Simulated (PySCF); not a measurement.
Harmonic spectrum computed at PBE0 in the def2-SVPD basis family (core potentials from Rb on, PySCF, no spin–orbit coupling):

```
ω (cm⁻¹)  IR (km/mol, summed over degenerate members)  degeneracy
     145                                         64.3           1
     187                                         93.1           2
     673                                          0.0           1
     684                                          253           2
```

Task: Which molecule gave it? In each, all ligands are bound to the one heavy central atom.
A. BiO₃⁻ (singlet)
B. AtO₃⁻ (singlet)
C. ReO₃⁻ (singlet)
D. TcO₃⁻ (singlet)

Result: A. It has D3h symmetry with Bi–O 1.972 Å (×3).

Time and hardware: 4 timed runs behind this needed 13 to 67 s of wall time each, on 2 to 4 threads of Intel Xeon at 2.5 GHz (Skylake/Cascade Lake), where recorded. Some shared hosts.
